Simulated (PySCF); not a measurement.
How methods differ on the ionisation energy of Fr⁵⁵⁺

Fr⁵⁵⁺ [Ar] 3d10 4s2 4p2 (3P) → Fr⁵⁶⁺ [Ar] 3d10 4s2 4p1 (2P), as a difference of total energies. Computed with PySCF 2.14 in an even-tempered Gaussian basis (18 s from 7.7 bohr⁻², ratio 2.5; 14 p from 10 bohr⁻², ratio 2.5; 8 d from 18 bohr⁻², ratio 2.5; 4 f from 48 bohr⁻², ratio 2.7; 4 g from 72 bohr⁻², ratio 2.7), with scalar relativity by spin-free X2C-1e. Correlated levels: outer shells: [Ne] frozen; virtual orbitals above 40 to 60 times the deepest correlated orbital energy dropped. The calculations carry no spin-orbit coupling.

```json
{"method": "UHF", "ionisation energy (eV)": "3400.3"}
{"method": "LDA", "ionisation energy (eV)": "3402.7"}
{"method": "PBE", "ionisation energy (eV)": "3402.1"}
{"method": "PBE0", "ionisation energy (eV)": "3401.9"}
{"method": "r2SCAN", "ionisation energy (eV)": "3402.3"}
{"method": "M06-2X", "ionisation energy (eV)": "3401.9"}
{"method": "TPSSh", "ionisation energy (eV)": "3401.8"}
{"method": "MP2 (outer shells)", "ionisation energy (eV)": "3401.5"}
{"method": "SCS-MP2 (outer shells)", "ionisation energy (eV)": "3401.2"}
```

Spin-orbit coupling is strong in these open shells (close to jj coupling). The scalar numbers leave it out and a first-order estimate fails, so it can dominate the gap to the real levels.

Breit and QED terms and the two-electron picture change are absent.

For comparison: 3556 ± 5 eV (theoretical estimate listed by NIST; NIST Atomic Spectra Database, ionization energies).
